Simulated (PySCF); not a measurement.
A series of related compounds: `[H][Ge]([H])([CH3])[Cl]`, CH₅ClGe; GeH2Me(NHtBu) (SMILES [H][Ge]([H])([CH3])[NH]C(C)(C)C); SMILES [H][Ge]([H])([CH3])[N]1CCCC1, C₅H₁₃GeN; `[H][Ge]([H])([CH3])[N](CC)CC`, C₅H₁₅GeN; SMILES [H][Ge]([H])([CH3])[O][Si](C)(C)C, C₄H₁₄GeOSi.

Non-relativistic Hamiltonian, equivalent nuclei averaged, no solvent, one computed conformer. PBE0-D3(BJ)/def2-SVP structure; shielding tensors at B3LYP/pcSseg-1 (pcSseg-2 on Ge) (GIAO); PySCF.

How does the $^{73}$Ge shielding change along the series?

Answers


| compound | change | σ (ppm) | HOMO–LUMO gap (eV) |
| --- | --- | --- | --- |
| GeH2MeCl | base | 1309 | 7.99 |
| GeH2Me(NHtBu) | one ligand: Cl to NHtBu | 1388 | 6.86 |
| GeH2Me(pyrrolidide) | one ligand: Cl to pyrrolidide | 1360 | 6.49 |
| GeH2Me(NEt2) | one ligand: Cl to NEt2 | 1335 | 6.42 |
| GeH2Me(OSiMe3) | one ligand: Cl to OSiMe3 | 1326 | 7.88 |

Relativistic effects, spin–orbit coupling among them, are left out; they matter for Ge and for the light atoms bonded to it.

Timing: 5 timed runs behind this (B3LYP/pcSseg-1 Ge:pcSseg-2 NMR shielding; inputs of 8 to 22 atoms) took 11 to 36 s of wall time each (median 24 s), on 1 to 2 threads of various Intel Xeon processors (where recorded). Some hosts were shared with other jobs.
